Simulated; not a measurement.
Species: C4H6SSi, SMILES `SC1=CC=C[SiH2]1` (charge 0, multiplicity 1).

Give a relaxed geometry from PBE0-D3(BJ)/def2-TZVP.

This is not unique; one that fits is the end point of this relaxation (other conformers can exist; outside a Z-matrix the atoms follow the SMILES, hydrogens last).
Z-matrix (Å, degrees):
```
C
C 1 1.3487
H 2 1.0866 1 123.71
C 2 1.4691 3 120.01 1 -180.00
C 4 1.3450 2 118.33 3 -180.00
H 5 1.0811 4 122.73 2 180.00
H 4 1.0874 5 122.91 6 0.00
S 1 1.7339 2 123.76 3 0.00
H 8 1.3410 1 97.68 2 180.00
Si 5 1.8517 6 131.14 4 -180.00
H 10 1.4874 5 115.55 6 64.02
H 10 1.4874 11 108.40 1 -123.83
```
